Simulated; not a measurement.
Breaking the Al1–H2 bond in AlClH2 (SMILES [AlH2][Cl]) (multiplicity 1 held, fragments rigid). Energies count from the point at 1.569 Å.
Geometry at that point (charge 0, multiplicity 1):
```xyz
4

Al    -0.005    -0.351    -1.014
H     -1.393    -0.455    -1.740
H      1.376    -0.722    -1.661
Cl     0.005     0.338     0.976
```

R- and RO- levels are restricted; in cc, def2 and unpolarised 6-31G sets they are followed outwards from rest. Unrestricted levels (U-) break spin symmetry where that is lower. Active spaces are followed from a long bond inwards. Levels need not reach the same state.

Cores are frozen in the correlated methods.

Codes used: the program. Values without a source in brackets are computed.

```json
[
 {"level": "U-HF/cc-pV(D+d)Z", "energy at R = 5.022 Å (eV)": "2.938"},
 {"level": "U-MP2/cc-pV(D+d)Z", "energy at R = 5.022 Å (eV)": "3.507"},
 {"level": "R-SCS-MP2/cc-pV(D+d)Z", "energy at R = 5.022 Å (eV)": "4.621"},
 {"level": "R-CCSD/cc-pV(D+d)Z", "energy at R = 5.022 Å (eV)": "3.949"},
 {"level": "R-CCSDT/cc-pV(D+d)Z", "energy at R = 5.022 Å (eV)": "3.657"},
 {"level": "CASSCF(2,2)/cc-pV(D+d)Z", "energy at R = 5.022 Å (eV)": "…"},
 {"level": "SC-NEVPT2 on CASSCF(2,2)/cc-pV(D+d)Z", "energy at R = 5.022 Å (eV)": "3.498"},
 {"level": "FIC-MRCISD on CASSCF(2,2)/cc-pV(D+d)Z", "energy at R = 5.022 Å (eV)": "3.625"},
 {"level": "FIC-MRCISD+Q on CASSCF(2,2)/cc-pV(D+d)Z", "energy at R = 5.022 Å (eV)": "3.653"}
]
```

At this length R-CCSD (3.949 eV) and R-SCS-MP2 (4.621 eV) end too high (FIC-MRCISD+Q gives 3.653 eV), which is a failure of these methods on a closed-shell reference and not the bond's true energy.

Question: Complete the blanks.

Answer: 
- CASSCF(2,2)/cc-pV(D+d)Z, energy at R = 5.022 Å (eV): 3.336

Doubts at one or more of the structures used: a spin-contaminated determinant (U-HF/cc-pV(D+d)Z, U-MP2/cc-pV(D+d)Z); a restricted determinant that unrestricted orbitals would lower (R-SCS-MP2/cc-pV(D+d)Z, R-CCSD/cc-pV(D+d)Z, R-CCSDT/cc-pV(D+d)Z); other coupled-cluster roots lie near (R-CCSD/cc-pV(D+d)Z, R-CCSDT/cc-pV(D+d)Z); T1 above 0.05 (R-CCSD/cc-pV(D+d)Z, R-CCSDT/cc-pV(D+d)Z).
